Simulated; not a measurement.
The gradient vanishes at this geometry of C3H9OSi.

```xyz
14

C      0.5329     1.6462    -0.7167
Si    -0.0296     0.1646     0.2369
C     -1.4441    -0.6400    -0.6829
C      1.3637    -1.0416     0.5147
O     -0.4895     0.6193     1.7654
H      1.2219     2.3793    -0.3042
H      0.2314     1.8505    -1.7407
H     -2.2824     0.0500    -0.8129
H     -1.8106    -1.5159    -0.1417
H     -1.1273    -0.9668    -1.6776
H      1.0231    -1.8808     1.1272
H      2.1951    -0.5599     1.0346
H      1.7386    -1.4393    -0.4315
H     -1.1234     1.3344     1.8294
```
Charge 0, spin multiplicity 2.

Q: Minimum or saddle, according to PBE0/def2-TZVP, unrestricted?

A: Minimum. Modes (cm⁻¹): 101, 143, 159, 178, 197, 235, 238, 279, 294, 591, 626, 667 (the lowest ones). At this point <S²> = 0.75.
